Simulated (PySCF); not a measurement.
A species of formula C5H10O2Si has this rotational fingerprint, computed with PBE0/pcSseg-1 in PySCF (dipole) on a GFN2-xTB geometry, gas phase:

| Quantity | Value |
| --- | --- |
| Rotational constants | A = 3668, B = 1054, C = 981.3 MHz |
| Dipole components | \|μa\| = 0.93 D, \|μb\| = 0.17 D, \|μc\| = 1.37 D |
| Inertial defect | -102.42 u·Å² |
| κ | -0.95 |

**Question.** Which structure is it? (One computed conformer of each.)
A. `[CH2:1]=[C:2]1[CH2:3][Si@:4]([OH:5])([CH2:6][CH3:7])[O:8]1` with C3–Si4–O5–H 55°, C3–Si4–C6–C7 96°
B. `[CH3:1][CH2:2][Si@:3]1([OH:4])[CH2:5][CH:6]=[CH:7][O:8]1` with C1–C2–Si3–O4 51°, C2–Si3–O4–H 162°
C. `[CH3:1][CH2:2][C:3]#[C:4][Si@H:5]([OH:6])[O:7][CH3:8]` with C4–Si5–O6–H -91°, C4–Si5–O7–C8 -54°

**Answer.** A. It is C=C1C[Si@](O)(CC)O1, a near-prolate asymmetric top, point group C1. The candidates at the same level (rigid rotor, commonest isotopes):

```tsv
SMILES	A (MHz)	B (MHz)	C (MHz)	μa (D)	μb (D)	μc (D)	Δ (u·Å²)	point group	rotor
C=C1C[Si@](O)(CC)O1	3668	1054	981.3	0.93	0.17	1.37	-102.42	C1	near-prolate asymmetric top
CCC#C[Si@H](O)OC	2641	801.1	649.0	2.20	1.74	0.61	-43.47	C1	asymmetric top
CC[Si@]1(O)CC=CO1	3128	1211	1154	0.50	0.40	0.85	-140.95	C1	near-prolate asymmetric top
```

`CC[Si@]1(O)CC=CO1` has C 18 % too high; `CCC#C[Si@H](O)OC` has C 34 % too low. No structure here is proved a minimum.

Timing: 3 timed runs behind this (PBE0/pcSseg-1 NMR shielding; inputs of 18 atoms) took 65 s to 1.9 min of wall time each, on one thread of AMD EPYC or Intel Xeon at 2.5 GHz. The hosts were shared with other jobs, which can slow a run.
